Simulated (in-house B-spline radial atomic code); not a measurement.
# RPA and G0W0 on LC-wPBE: Ra

Configuration [Rn] 7s2, mean-field start LC-wPBE. Computed with a B-spline radial code for spherical atoms: all electrons, scalar-relativistic (spin-free one-electron X2C), finite nucleus, each spin shell either full or empty, empty states to l = 9 with an (l + 1/2)⁻⁴ tail; G0W0 by contour deformation at full frequency.

Without the two-electron picture change, the correlation of inner shells comes somewhat too large for so heavy an element.

Command:
```bash
python run_gw.py task.json out
```
Settings (radii: box in bohr, nucleus in fm):
```
Z                        88
electrons                88
configuration            [Rn] 7s2
hamiltonian              x2c
method                   lc_wpbe
lmax                     9
rms_radius               5.7211
spin_polarised           False
box_radius               40
intervals                72
ion_configuration        [Rn] 7s1
```

Time taken, with all properties: 37 s on 1 thread of Arm Neoverse N1, with other jobs on the host.

Energies (hartree):

| term | value |
| --- | --- |
| mean-field total | -24981.41802 |
| Hartree-Fock functional on these orbitals | -24974.59223 |
| direct second order | -8.6746 |
| second-order exchange | 2.1335 |
| SOSEX correction | 2.0227 |

Q: What is the RPA correlation energy, and what remains with SOSEX?

A: RPA gives -7.7002 hartree (-2.38 eV per electron); RPA + SOSEX gives -5.6775, and the second-order doubles -6.5411 hartree (no singles). SOSEX takes back 26 % of the RPA value.

Quasi-particle levels (eV):

| level | occupied | mean field | Σx - vxc | Σc | QP weight | G0W0 |
| --- | --- | --- | --- | --- | --- | --- |
| 7s | yes | -5.188 | 0.83 | ? | ? | ? |

G0W0 = mean field + (Σx - vxc) + Σc, with Σc (partial-wave tail included) taken at the quasi-particle energy. Only the outer levels were computed. Levels of low weight are left out.

Q: Where does G0W0 put 7s?

A: At -5.389 eV, with Σc = -1.03 eV and a quasi-particle weight of 0.941. The tabulated removal energy is 5.278 eV (NIST, measured); the calculation leaves out spin-orbit coupling, Breit and QED terms, and what these don't explain is the method's own error.

Q: What does it cost to remove one electron (to [Rn] 7s1) by differences of total energies, each species on its own start (correlation terms add to the Hartree-Fock functional)?

A: LC-wPBE 4.989 eV, Hartree-Fock functional 4.314 eV, + RPA 5.203 eV, + RPA + SOSEX 5.006 eV, + second order 5.383 eV. Tabulated: 5.278 eV (NIST, measured); the calculation leaves out spin-orbit coupling, Breit and QED terms, and what these don't explain is the method's own error.
